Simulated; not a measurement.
Al(NCMe)H3 (C₂H₆AlN). Charge 0, multiplicity 1. Geometry PBE-D4/def2-SVP.

Cartesian coordinates in Å:
```
Al 2.178 1.013 -0.260
C -0.702 -0.325 0.089
C -2.008 -0.934 0.239
N 0.349 0.165 -0.034
H -2.476 -0.601 1.187
H -1.911 -2.039 0.255
H -2.662 -0.643 -0.607
H 2.566 0.398 -1.701
H 2.914 0.395 1.037
H 1.752 2.569 -0.204
```

Estimate the orbital energies around the gap (eV) with HF/STO-3G, HF/def2-TZVP, PBE-D4/def2-SVP, r2SCAN-D4/def2-TZVP, CAM-B3LYP-D4/def2-TZVP.


```json
{"orbital": "HOMO−5", "HF/STO-3G": "-16.93", "HF/def2-TZVP": "-18.27", "PBE-D4/def2-SVP": "-12.38", "r2SCAN-D4/def2-TZVP": "-12.89", "CAM-B3LYP-D4/def2-TZVP": "-15.78"}
{"orbital": "HOMO−4", "HF/STO-3G": "-13.16", "HF/def2-TZVP": "-14.58", "PBE-D4/def2-SVP": "-9.77", "r2SCAN-D4/def2-TZVP": "-10.11", "CAM-B3LYP-D4/def2-TZVP": "-12.72"}
{"orbital": "HOMO−3", "HF/STO-3G": "-13.16", "HF/def2-TZVP": "-14.58", "PBE-D4/def2-SVP": "-9.77", "r2SCAN-D4/def2-TZVP": "-10.11", "CAM-B3LYP-D4/def2-TZVP": "-12.72"}
{"orbital": "HOMO−2", "HF/STO-3G": "-10.97", "HF/def2-TZVP": "-13.12", "PBE-D4/def2-SVP": "-8.05", "r2SCAN-D4/def2-TZVP": "-8.46", "CAM-B3LYP-D4/def2-TZVP": "-11.11"}
{"orbital": "HOMO−1", "HF/STO-3G": "-7.50", "HF/def2-TZVP": "-10.17", "PBE-D4/def2-SVP": "-5.89", "r2SCAN-D4/def2-TZVP": "-6.22", "CAM-B3LYP-D4/def2-TZVP": "-8.53"}
{"orbital": "HOMO", "HF/STO-3G": "-7.50", "HF/def2-TZVP": "-10.17", "PBE-D4/def2-SVP": "-5.89", "r2SCAN-D4/def2-TZVP": "-6.22", "CAM-B3LYP-D4/def2-TZVP": "-8.52"}
{"orbital": "LUMO", "HF/STO-3G": "7.20", "HF/def2-TZVP": "2.35", "PBE-D4/def2-SVP": "-1.97", "r2SCAN-D4/def2-TZVP": "-1.85", "CAM-B3LYP-D4/def2-TZVP": "0.14"}
{"orbital": "LUMO+1", "HF/STO-3G": "7.20", "HF/def2-TZVP": "2.96", "PBE-D4/def2-SVP": "-1.97", "r2SCAN-D4/def2-TZVP": "-1.84", "CAM-B3LYP-D4/def2-TZVP": "0.14"}
{"orbital": "LUMO+2", "HF/STO-3G": "12.90", "HF/def2-TZVP": "2.96", "PBE-D4/def2-SVP": "-0.23", "r2SCAN-D4/def2-TZVP": "0.01", "CAM-B3LYP-D4/def2-TZVP": "0.70"}
{"orbital": "LUMO+3", "HF/STO-3G": "14.58", "HF/def2-TZVP": "3.65", "PBE-D4/def2-SVP": "0.67", "r2SCAN-D4/def2-TZVP": "0.98", "CAM-B3LYP-D4/def2-TZVP": "2.01"}
{"orbital": "LUMO+4", "HF/STO-3G": "15.92", "HF/def2-TZVP": "4.65", "PBE-D4/def2-SVP": "1.75", "r2SCAN-D4/def2-TZVP": "2.30", "CAM-B3LYP-D4/def2-TZVP": "2.96"}
{"orbital": "LUMO+5", "HF/STO-3G": "17.12", "HF/def2-TZVP": "4.65", "PBE-D4/def2-SVP": "1.75", "r2SCAN-D4/def2-TZVP": "2.30", "CAM-B3LYP-D4/def2-TZVP": "2.96"}
```

Cost: 5 timed runs behind this (inputs of 10 atoms) needed 0.1 to 4 s of wall time each (median 1.1 s), on 2 threads of Arm Neoverse V1. For example: PBE-D4/def2-SVP single point, 1.1 s; CAM-B3LYP-D4/def2-TZVP single point, 2.9 s; r2SCAN-D4/def2-TZVP single point, 4 s. Launch command: `dft run in.yaml --threads 2 --pin off --events-out ev --progress --plain --max-ram 4352MiB`. Each time covers all that its run computed. The hosts were shared, so the times are rough. The program was a development build.
